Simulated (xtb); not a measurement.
xtb input (GFN2-xTB):

```bash
xtb mol.xyz --gfn 2 --ohess tight --chrg 0 --uhf 1
```
mol.xyz:
```
17

C     -2.46099111    -0.59605328    -0.14211003
C     -1.30121655     0.03959760     0.57163693
C      0.04894310    -0.13968742    -0.29578417
C      1.20227209     0.52087718     0.41961359
C      2.44954476     0.39015979    -0.43671876
O      1.48935768    -0.10137212     1.64674371
H     -2.26518503    -1.68309888    -0.31652975
H     -3.36625344    -0.46044269     0.48227842
H     -2.59535455    -0.16429952    -1.14765912
H     -1.12942415    -0.45713856     1.53214383
H     -1.48588848     1.08062274     0.68789732
H     -0.13809721     0.25587333    -1.25568039
H      0.19500138    -1.25914723    -0.40179723
H      0.96700655     1.59255591     0.59093357
H      3.35196147     0.85676017     0.01160747
H      2.32831510     0.87773146    -1.41859682
H      2.72182129    -0.68002690    -0.63813394
```

End of the output:

```
   ------------------------------------------------------------------------
    298.15    0.905883E-02    0.156568E+00    0.412159E-01    0.115352E+00
   ------------------------------------------------------------------------

         :::::::::::::::::::::::::::::::::::::::::::::::::::::
         ::                  THERMODYNAMIC                  ::
         :::::::::::::::::::::::::::::::::::::::::::::::::::::
         :: total free energy         -20.177063818347 Eh   ::
         ::.................................................::
         :: total energy              -20.292415989504 Eh   ::
         :: zero point energy           0.147509284862 Eh   ::
         :: G(RRHO) w/o ZPVE           -0.032157113705 Eh   ::
         :: G(RRHO) contrib.            0.115352171157 Eh   ::
         :::::::::::::::::::::::::::::::::::::::::::::::::::::

optimized geometry written to: xtbopt.xyz

           -------------------------------------------------
          | TOTAL ENERGY              -20.292415989504 Eh   |
          | TOTAL ENTHALPY            -20.135847873847 Eh   |
          | TOTAL FREE ENERGY         -20.177063818347 Eh   |
          | GRADIENT NORM               0.000195147088 Eh/α |
          | HOMO-LUMO GAP              11.148588736481 eV   |
           -------------------------------------------------

------------------------------------------------------------------------
------------------------------------------------------------------------
 total:
 SCF:
 ANC optimizer:
 analytical hessian:
```
